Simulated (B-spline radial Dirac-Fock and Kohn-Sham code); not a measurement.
Run log: Pa⁵⁺

ΔSCF core binding energies without Breit or QED terms, calculated with a radial atomic solver. Keys: rel is the Hamiltonian (dirac, or spin-free x2c and nr, where L3 and M5 stand for the whole 2p and 3d shells), method is hf or an exchange,correlation pair (spin-unpolarised, also for the hole states), nuc the nuclear model, radius_factor scales its radius, rmax is the box in bohr, h the logarithmic mesh step, order the B-spline order, points the quadrature points per cell, c_factor scales the speed of light, and damp, ndamp, maxit and tol steer the iteration. The run stops when the commutator error falls below 10·tol·max(1, Z/10), or the numerical noise floor, and the energy has settled to about 1e-8 Ha; the virial ratio is −V/T.

Input (task.json):

```json
{"items": [{"Z": 91, "q": 5, "cfg": [[1, 0, 2], [2, 0, 2], [2, 1, 6], [3, 0, 2], [3, 1, 6], [3, 2, 10], [4, 0, 2], [4, 1, 6], [4, 2, 10], [4, 3, 14], [5, 0, 2], [5, 1, 6], [5, 2, 10], [6, 0, 2], [6, 1, 6]], "A": 231, "rrms": 5.6995, "do": "settings", "holes": ["K", "L3", "M5"],
  "settings": [{"rel": "dirac", "method": "hf", "nuc": "fermi", "radius_factor": 0.5, "rmax": 45.0, "h": 0.3, "order": 5, "points": 10, "c_factor": 0.8, "maxit": 60, "damp": 0.5, "ndamp": 3, "tol": 1e-08}]}]}
```

Command: `python xray2_run.py task.json out`

Ground-state iterations:

```
iter   energy (Ha)        error
   1   -29362.51475602  7.60e+00
   2   -29373.10976776  4.39e-01
   3   -29373.74290360  1.66e-01
   4   -29373.80077685  6.79e-02
   5   -29373.80970991  1.25e-02
   6   -29373.81023010  2.10e-03
   7   -29373.81025007  3.99e-04
   8   -29373.81025173  2.30e-05
   9   -29373.81025174  2.42e-06
  10   -29373.81025174  3.83e-07
```

The ground state converged in 10 iterations, with total energy -29373.81025 Ha, virial ratio 1.66621 and highest orbital energy -71.62 eV. ΔSCF binding energies: K (1s) 127227.0 eV, L3 (2p3/2) 16873.4 eV, M5 (3d5/2) 3435.4 eV.
